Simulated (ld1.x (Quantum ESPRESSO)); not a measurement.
**Pseudopotential generation for Ag: ultrasoft, PBE, scalar-relativistic.**

* Element: silver
* Generator: ld1.x (Quantum ESPRESSO) 7.5
* Type: ultrasoft
* Functional: PBE
* Relativity: scalar-relativistic
* Frozen core: [Ar] 3d10
* Valence charge: 19
* Reference configuration: 4s2 4p6 4d10 5s1 5p0
* Partial waves: 4s (bound): rcut 1.50, rcutus 1.75 bohr; 5s (bound): rcut 1.50, rcutus 1.75 bohr; 4p (bound): rcut 1.90, rcutus 2.00 bohr; 5p (bound, empty): rcut 1.90, rcutus 2.00 bohr; 4d (bound): rcut 1.95, rcutus 2.10 bohr; 4d channel at -0.15 Ry: rcut 1.95, rcutus 2.10 bohr; 4f channel at 0.5 Ry: rc 1.75 bohr
* Local potential: the f channel
* Core correction: a·sin(br)/r model core inside 1.10 bohr
* Augmentation charge: built from norm-conserving waves at rcut, not smoothed further

**Question.** Does this generation succeed?

**Answer.** No. ld1.x (Quantum ESPRESSO) 7.5 stopped with "chargeps: negative rho": the pseudo-density turned negative during the self-consistent test, most likely because a state had been found with a wrong node count and its wave set to zero before. Before that it printed "Warning: n=1, l=0 expected 0 nodes, found 1".

The calculation behind this lasted 0.56 s of wall time on one thread (processor not recorded).
